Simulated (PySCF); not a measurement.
Assignment exercise: C$_{7}$H$_{9}$N

Geometry:
```
atom   x (Å)   y (Å)   z (Å)
  C1  -2.316  -1.147   0.346
  C2  -1.127  -0.267   0.112
  C3  -1.274   1.094  -0.141
  C4  -0.138   1.856  -0.350
  C5   1.101   1.240  -0.299
  C6   1.155  -0.127  -0.039
  C7   2.463  -0.853   0.030
  N8   0.062  -0.850   0.159
  H9  -2.976  -1.130  -0.521
 H10  -2.882  -0.798   1.208
 H11  -1.984  -2.166   0.523
 H12  -2.257   1.539  -0.172
 H13  -0.216   2.915  -0.550
 H14   2.010   1.801  -0.455
 H15   2.285  -1.903   0.241
 H16   2.996  -0.762  -0.916
 H17   3.090  -0.430   0.813
```

[PySCF 2.14.0 with density-fitted response routines: σ from GIAO-PBE0/pcSseg-1; structure optimised with GFN2-xTB; relativity neglected; gas phase; one conformer; rapidly exchanging positions averaged]

References, each an isolated molecule treated in the same way: ¹³C, ¹H against TMS.

Question: Assign these signals to the numbered atoms. ¹³C{¹H} NMR (computed): δ 163.2, 141.8, 124.3, 27.6.

Answer: 
163.2 → C2/C6, substituted aromatic carbon next to a ring nitrogen
141.8 → C4, aromatic CH
124.3 → C3/C5, aromatic CH
27.6 → C1/C7, methyl carbon on an aromatic ring: saturated and bonded to C and H only

Question: Assign these signals to the numbered atoms. ¹H NMR (500 MHz, computed): δ 7.79 (t, 1H), 7.16 (d, 2H), 2.71 (s, 6H).

Answer: 
7.79 → H13, hydrogen on an aromatic CH: aromatic region
7.16 → H12/H14, hydrogen on an aromatic CH
2.71 → H9/H10/H11/H15/H16/H17, hydrogen on a methyl carbon on an aromatic ring: benzylic-type position, deshielded by the ring

Shifts are as computed. Against solution values, carbons near 30 ppm lie about +3 ppm off and those near 130 ppm about +5 ppm. Of 1211 compounds with measured shifts, 218 miss one by over three times the rms of a fit or turn the order of signals round; such compounds aren't used in these exercises. Multiplicities follow the n + 1 count of equivalent neighbours, as no J values were calculated; m marks all less simple cases, F and P coupling included.

Run time: the PBE0/pcSseg-1 NMR shielding run behind this (17 atoms in its input) took 25 s of wall time on one thread (processor not recorded).
